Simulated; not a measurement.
Kinetic energies: the exact non-interacting value of the Kohn-Sham orbitals and orbital-free approximations, as 100 (|E| - |E exact|)/|E exact|, negative where the magnitude is too small. Species: Hs+ [Rn] 5f14 6d5 7s2; Ba+ [Xe] 6s1; Mo+ [Kr] 4d5; H 1s1. Calculated with a radial shooting solver on a logarithmic mesh with Libxc functionals: non-relativistic Kohn-Sham, exchange-only PBE, spin-polarised, spherical densities, point nucleus. Every spin shell is full or empty, so the densities are truly spherical. Functionals are evaluated on that one density, not self-consistently.

| functional | Hs+ | Ba+ | Mo+ | H |
|---|---|---|---|---|
| exact (hartree) | 37551.8 | 7882.56 | 3974.80 | 0.494320 |
| Thomas-Fermi | -4.18 | -5.15 | -5.57 | -9.27 |
| TF + vW/9 | -0.62 | -0.70 | -0.68 | +1.84 |
| TF + vW/5 | +2.22 | +2.86 | +3.23 | +10.73 |
| LC94 | +0.04 | +0.04 | +0.07 | +1.42 |
| APBEK | +0.06 | +0.08 | +0.14 | +1.31 |
| revAPBEK | +0.17 | +0.25 | +0.34 | +2.20 |
| Thakkar | -0.85 | -0.64 | -0.50 | +1.67 |
| Pearson | -0.74 | -0.92 | -0.97 | -3.14 |
| PG1 | +11.06 | +14.37 | +16.19 | +53.83 |

Cost: 4 timed runs behind this took 0.05 to 0.33 s of wall time each, on one thread of Arm Neoverse V2. The hosts were shared, so the times are rough.
